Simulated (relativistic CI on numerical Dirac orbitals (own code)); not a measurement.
# Inner-shell lines of Bk LXXVIII

Method of calculation: Dirac-Coulomb-Breit CI, orbitals from a KLI potential per configuration, a model potential for QED, unscaled Slater integrals (own radial code, finite nucleus).

CI space (outside the closed core 2s2 2p6 3s2 3p6): 1s²3d², 1s3d²4p. Levels of other configurations are missing.

The table holds the strongest lines. The upper levels have an inner-shell vacancy. Auger decay, open to those above the ionisation limit, is not computed, and radiative decays to configurations outside the model are missing too. Absolute energies can be off by a few tenths of a per cent, so close lines can change order. LS names give the leading component, which can be well under half, for lower levels too. Brackets number the levels in order of energy.

| λ (Å) | Upper | Lower | A (s⁻¹) | gA (s⁻¹) |
| --- | --- | --- | --- | --- |
| 0.0939739 | 1s3d²4p ³G°3 [10] | 1s²3d² ³F2 [1] | 2.36e+15 | 1.65e+16 |
| 0.0939668 | 1s3d²4p ³F°2 [11] | 1s²3d² ³F2 [1] | 2.34e+15 | 1.17e+16 |
| 0.0939642 | 1s3d²4p ³G°5 [20] | 1s²3d² ¹G4 [5] | 2.33e+15 | 2.56e+16 |
| 0.093963 | 1s3d²4p ⁵G°4 [16] | 1s²3d² ³F3 [3] | 2.32e+15 | 2.08e+16 |
| 0.0939601 | 1s3d²4p ³F°3 [17] | 1s²3d² ³F3 [3] | 2.09e+15 | 1.46e+16 |
| 0.09396 | 1s3d²4p ³D°3 [21] | 1s²3d² ³P2 [4] | 2.18e+15 | 1.53e+16 |
| 0.0939588 | 1s3d²4p ³F°4 [24] | 1s²3d² ¹G4 [5] | 2.20e+15 | 1.98e+16 |
| 0.0939565 | 1s3d²4p ³D°2 [18] | 1s²3d² ³F3 [3] | 2.13e+15 | 1.07e+16 |
| 0.0939537 | 1s3d²4p ³G°3 [29] | 1s²3d² ¹G4 [5] | 2.27e+15 | 1.59e+16 |
| 0.0939519 | 1s3d²4p ³G°5 [41] | 1s²3d² ³F4 [7] | 2.34e+15 | 2.57e+16 |
| 0.093951 | 1s3d²4p ³D°3 [46] | 1s²3d² ¹D2 [8] | 2.37e+15 | 1.66e+16 |
| 0.0939508 | 1s3d²4p ⁵D°4 [42] | 1s²3d² ³F4 [7] | 2.14e+15 | 1.92e+16 |
| 0.0939501 | 1s3d²4p ³P°2 [47] | 1s²3d² ¹D2 [8] | 2.23e+15 | 1.11e+16 |
| 0.0939482 | 1s3d²4p ³D°3 [44] | 1s²3d² ³F4 [7] | 2.34e+15 | 1.64e+16 |
| 0.093595 | 1s3d²4p ³P°1 [43] | 1s²3d² ³P0 [2] | 5.32e+15 | 1.60e+16 |
| 0.0935944 | 1s3d²4p ³F°2 [38] | 1s²3d² ³F2 [1] | 3.70e+15 | 1.85e+16 |
| 0.0935939 | 1s3d²4p ³F°4 [66] | 1s²3d² ¹G4 [5] | 1.20e+15 | 1.08e+16 |
| 0.093593 | 1s3d²4p ³G°3 [39] | 1s²3d² ³F2 [1] | 4.60e+15 | 3.22e+16 |
| 0.0935887 | 1s3d²4p ³D°3 [68] | 1s²3d² ³P2 [4] | 4.07e+15 | 2.85e+16 |
| 0.093588 | 1s3d²4p ³D°2 [77] | 1s²3d² ³P1 [6] | 4.69e+15 | 2.34e+16 |
| 0.0935877 | 1s3d²4p ³D°2 [57] | 1s²3d² ³F3 [3] | 3.87e+15 | 1.94e+16 |
| 0.0935877 | 1s3d²4p ³G°4 [58] | 1s²3d² ³F3 [3] | 3.59e+15 | 3.23e+16 |
| 0.0935877 | 1s3d²4p ¹D°2 [70] | 1s²3d² ³P2 [4] | 2.72e+15 | 1.36e+16 |
| 0.0935873 | 1s3d²4p ¹G°4 [74] | 1s²3d² ¹G4 [5] | 3.68e+15 | 3.31e+16 |
| 0.0935873 | 1s3d²4p ³F°3 [59] | 1s²3d² ³F3 [3] | 4.19e+15 | 2.93e+16 |
| 0.0935851 | 1s3d²4p ¹F°3 [75] | 1s²3d² ¹G4 [5] | 4.48e+15 | 3.14e+16 |
| 0.0935845 | 1s3d²4p ¹H°5 [78] | 1s²3d² ¹G4 [5] | 4.67e+15 | 5.14e+16 |
| 0.0935838 | 1s3d²4p ³P°1 [80] | 1s²3d² ³P1 [6] | 3.43e+15 | 1.03e+16 |
| 0.0935798 | 1s3d²4p ³F°4 [86] | 1s²3d² ³F4 [7] | 5.21e+15 | 4.69e+16 |
| 0.0935794 | 1s3d²4p ³D°3 [95] | 1s²3d² ¹D2 [8] | 5.08e+15 | 3.56e+16 |
| 0.0935791 | 1s3d²4p ³G°5 [87] | 1s²3d² ³F4 [7] | 4.95e+15 | 5.44e+16 |
| 0.0935783 | 1s3d²4p ¹P°1 [99] | 1s²3d² ¹S0 [9] | 5.35e+15 | 1.61e+16 |
| 0.0935777 | 1s3d²4p ³D°3 [89] | 1s²3d² ³F4 [7] | 3.32e+15 | 2.32e+16 |
| 0.093577 | 1s3d²4p ¹P°1 [96] | 1s²3d² ¹D2 [8] | 3.67e+15 | 1.10e+16 |
| 0.0935766 | 1s3d²4p ¹D°2 [97] | 1s²3d² ¹D2 [8] | 4.56e+15 | 2.28e+16 |

The run behind this took 0.12 s of wall time on one thread (processor not recorded).
